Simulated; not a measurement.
Results of a calculation; reference values are marked as such.
Polarisability of the actinium ion Ac4+, [Hg] 6p5, at imaginary frequency. Code: a radial shooting solver on a logarithmic mesh with Libxc functionals. Model: scalar-relativistic Kohn-Sham, exchange-only LDA, spin-unpolarised, spherical densities, finite nucleus; Fermi nuclear charge, rms radius 5.6697 fm. Response by self-consistent Sternheimer equations with the Hartree and adiabatic exchange-only LDA kernel, the relativistic mass of each level held fixed and spin-orbit coupling left out.

w (hartree),alpha1(iw) (bohr^3)
0.00266,8.068
0.0143,8.067
0.0360,8.058
0.0697,8.031
0.118,7.963
0.186,7.814
0.280,7.516
0.413,6.970
0.605,6.070
0.892,4.801
1.35,3.354
2.12,2.048
3.59,1.065
6.94,0.4182
17.5,0.09980

Static values: alpha1 = 8.068 bohr^3 (1.196 angstrom^3; uncoupled 13.60). C6 = 56.62, triple-dipole C9 = 324.1 atomic units. One-pole (London) frequency 4 C6 / (3 alpha1^2) = 1.160 hartree, against 1.883 for minus the highest occupied eigenvalue.

The run behind this took 0.96 s of wall time on one thread (processor not recorded).
